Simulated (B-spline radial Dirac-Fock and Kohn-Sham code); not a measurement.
The K-LL Auger spectrum of Rn⁸⁺

System: Rn⁸⁺, [Xe] 4f14 5d10.

The computed values come from a radial B-spline solver: Dirac-Fock ΔSCF + Breit + QED. The two-hole levels come from diagonalising the Coulomb interaction among the jj configurations; intensities are independent-particle Coulomb rates. Kinetic energies are from the vacuum level. Electron correlation is not included. The rates lack the Breit term, which in heavy atoms raises K-L1L1 and K-L1L2. Labels follow the leading weight; the literature often keeps the label of the LS limit.

```
kinetic energy (eV)  J  leading jj holes (weight)  leading LS term (weight)  intensity (%)
            61872.5  0                L1L1 (1.00)                ¹S0 (1.00)           14.2
            62599.3  1                L1L2 (1.00)                ³P1 (0.64)           19.9
            62649.6  0                L1L2 (1.00)                ³P0 (1.00)            3.3
            63241.4  0                L2L2 (1.00)                ³P0 (0.66)            2.4
            65298.0  1                L1L3 (1.00)                ¹P1 (0.64)           11.4
            65397.5  2                L1L3 (1.00)                ³P2 (1.00)            3.1
            66015.5  2                L2L3 (1.00)                ¹D2 (0.67)           33.8
            66045.8  1                L2L3 (1.00)                ³P1 (1.00)            0.2
            68714.5  0                L3L3 (1.00)                ¹S0 (0.66)            1.3
            68775.2  2                L3L3 (1.00)                ³P2 (0.67)           10.4
```

The strongest line, by its leading LS label ¹D2, lies at 66015.5 eV. The mean weight of the leading component is 1.00 in jj and 0.79 in LS coupling, so jj labels describe these levels better.
